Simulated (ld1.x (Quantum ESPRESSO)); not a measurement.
# Scattering properties, ultrasoft potential for Ac

| Property | Result |
| --- | --- |
| Element | actinium (Ac) |
| Generator | ld1.x (Quantum ESPRESSO) 7.5 |
| Type | ultrasoft |
| Functional | PBE |
| Relativity | scalar-relativistic |
| Frozen core | [Xe] 4f14 5d10 |
| Valence charge | 11 |
| Reference configuration | 5f0 6s2 6p6 6d0 7s0 7p0 (charge +3) |
| Partial waves | 6s (bound): rcut 2.40, rcutus 2.85 bohr; 7s (bound, empty): rcut 2.40, rcutus 2.85 bohr; 6p (bound): rcut 3.60, rcutus 3.95 bohr; 7p (bound, empty): rcut 3.60, rcutus 3.95 bohr; 6d (bound, empty): rcut 1.80, rcutus 2.45 bohr; 6d channel at -0.15 Ry: rcut 1.80, rcutus 2.45 bohr; 5f (bound, empty): rcut 1.35, rcutus 1.70 bohr; 5f channel at 3.1 Ry: rcut 1.35, rcutus 1.70 bohr |
| Local potential | all-electron potential smoothed inside 3.60 bohr (lloc = -1) |
| Core correction | none |
| Augmentation charge | PSQ, inside the norm-conserving radii |

The phase is arctan(r·u′/u) with u = r·R(r), unwrapped; energies in Ry, scanned from -7 to 5 Ry. A pole is an energy at which the radial function vanishes at the test radius. The pseudo phase is shifted by a multiple of π to meet the all-electron one at the reference energy, and phase errors are pseudo minus all-electron; the curves can meet again beyond the range given. Levels narrower than the energy grid can be missing from the lists of poles.

| channel | radius (bohr) | reference energy (Ry) | poles, all-electron | poles, pseudo | unbroken range about the reference energy with phases within 0.05 rad | phase error 1 Ry above the reference energy (rad) |
| --- | --- | --- | --- | --- | --- | --- |
| s | 4.29 | -1.50 | -0.97, 2.57 | -0.97, 3.06 | below 0.2 | +0.005 |
| p | 4.29 | -1.11 | -3.01, -0.11, 3.74 | -3.01, -0.09 | below 1.0 | +0.002 |
| d | 4.29 | -1.54 | -1.37, 1.33 | -1.37, 1.34 | below 2.8 | +0.000 |
| f | 4.29 | -1.54 | -1.51, 0.47, 3.57 | -1.51, 0.68, 3.59 | below -0.9 | +0.391 |

Phases in the p channel:

| E (Ry) | all-electron | pseudo |
| --- | --- | --- |
| -7.00 | 1.471 | 1.471 |
| -6.48 | 1.466 | 1.466 |
| -5.96 | 1.459 | 1.459 |
| -5.44 | 1.452 | 1.452 |
| -4.92 | 1.443 | 1.443 |
| -4.40 | 1.431 | 1.431 |
| -3.88 | 1.414 | 1.414 |
| -3.36 | 1.382 | 1.382 |
| -2.84 | -1.739 | -1.739 |
| -2.32 | -1.813 | -1.813 |
| -1.80 | -1.944 | -1.944 |
| -1.28 | -2.710 | -2.710 |
| -0.76 | -4.450 | -4.450 |
| -0.24 | -4.683 | -4.681 |
| 0.28 | -4.782 | -4.776 |
| 0.80 | -4.888 | -4.865 |
| 1.32 | -5.182 | -5.028 |
| 1.84 | -7.189 | -5.865 |
| 2.36 | -7.671 | -7.428 |
| 2.88 | -7.777 | -7.670 |
| 3.40 | -7.829 | -7.752 |
| 3.92 | -7.866 | -7.795 |
| 4.44 | -7.902 | -7.824 |
| 4.96 | -7.946 | -7.845 |

Timing: the run behind this took 3.2 s (wall time) on one thread (processor not recorded).
